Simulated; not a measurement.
**Ligand exchange: C3H6Ge + Sn(CH3)3Cl → C2H3ClGe + Sn(CH3)4**

Gas-phase species: C3H6Ge `C#[C][GeH2][CH3]`, singlet; Sn(CH3)3Cl (trimethyltin chloride), singlet; C2H3ClGe `C#[C][GeH2][Cl]`, singlet; Sn(CH3)4 (tetramethyltin), singlet. The partners trade CH3 for Cl: Ge–CH3 and Sn–Cl bonds give way to Ge–Cl and Sn–CH3.

Shapes, held fixed at every level: PBE0-D4/def2-TZVP. Programs: an electronic-structure code. Electronic energies: no zero-point or thermal term.

```
               level                    kind  ΔE (kJ/mol)  less CCSD(T)/def2-TZVPP
       HF/def2-TZVPP            Hartree–Fock        +58.7                     +8.7
r2SCAN-D4/def2-TZVPP                meta-GGA        +56.7                     +6.7
 B3LYP-D4/def2-TZVPP           global hybrid        +55.0                     +5.0
 BHLYP-D4/def2-TZVPP           global hybrid        +56.7                     +6.7
  wB97X-V/def2-TZVPP  range-separated hybrid        +54.7                     +4.7
        MP2/def2-SVP     perturbation theory        +52.7                     +2.7
       CCSD/def2-SVP   coupled cluster or CI        +52.7                     +2.7
  CCSD(T)/def2-TZVPP   coupled cluster or CI        +50.0                      0.0
```

The highest level, CCSD(T)/def2-TZVPP, gives ΔE = +50.0 kJ/mol; the levels span +50.0 to +58.7. The column of differences is taken from that level and isn't an error. No measured value is set beside it here. For atoms past krypton def2 sets carry core potentials with scalar relativity. Relativity is left out for Ge. Outer-core shells of Ge, Sn are correlated, in sets that cover them unevenly.

Run times: 27 timed runs behind this (inputs of 7 to 17 atoms) needed 1.4 s to 2.7 min of wall time each (median 4.9 s), on 2 to 4 threads of AMD EPYC 7R13 or Arm Neoverse V1 (where recorded), plus one NVIDIA H100 GPU for 13 of the runs. Some hosts and some GPUs were shared with other jobs. The program was a development build.
